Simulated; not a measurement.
The numbers below are computed, except where a source is named.
Np LXVII, configuration [Ar] 3d9 (the NIST ground configuration). Code: a radial shooting solver on a logarithmic mesh with Libxc functionals. Model: scalar-relativistic Kohn-Sham, exchange-only LDA, spin-polarised, spherical densities, point nucleus; open shells are filled with parallel spins first (spin-orbit coupling, left out, can overturn this in heavy ions).

Normalised radial functions P(r) = r R(r), r in bohr:

r	2p down
0.001217	0.0564
0.001547	0.0826
0.001952	0.1193
0.002461	0.1720
0.003129	0.2503
0.003946	0.3579
0.004976	0.5086
0.006275	0.7160
0.007978	1.0069
0.01006	1.3762
0.01269	1.8403
0.016	2.3917
0.02034	3.0176
0.02565	3.6015
0.03235	4.0493
0.0408	4.2228
0.05186	3.9914
0.06541	3.3487
0.08249	2.4200
0.1049	1.4205
0.1322	0.6691
0.1668	0.2352
0.2103	0.0573
0.2674	0.0082
0.3372	0.0007
0.4252	0.0000
0.5363	0.0000
0.6817	0.0000
0.8597	0.0000

2p down: eigenvalue -22853 eV, 0 radial nodes, <r> = 0.0525 bohr, 90 % of the charge inside 0.0858 bohr.

The calculation behind this took 0.16 s (wall time) on one thread (processor not recorded).
